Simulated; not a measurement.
Correlation energies from several functionals, in hartree. Species: Bi3+ [Hg]; Bh [Rn] 5f14 6d5 7s2. All-electron calculation, non-relativistic Kohn-Sham, r2SCAN, spin-polarised, spherical densities, point nucleus; meta-GGA in the generalised Kohn-Sham scheme. Program: a radial shooting solver on a logarithmic mesh with Libxc functionals. Every spin shell is full or empty, so the densities are truly spherical. Functionals are evaluated on that one density, not self-consistently.

functional     Bi3+       Bh
PW92        -8.5236  -11.541
VWN5        -8.5582  -11.586
PZ          -8.5316  -11.552
Chachiyo    -8.4334  -11.422
PBEsol      -5.6076  -7.7621
LYP         -4.4176  -5.9048
PW91        -5.3815  -7.4608
revTPSS     -5.0523  -7.0226

Run times: of two timed runs behind this, the shorter took 0.26 s of wall time and the longer 0.37 s, on one thread (processor not recorded).
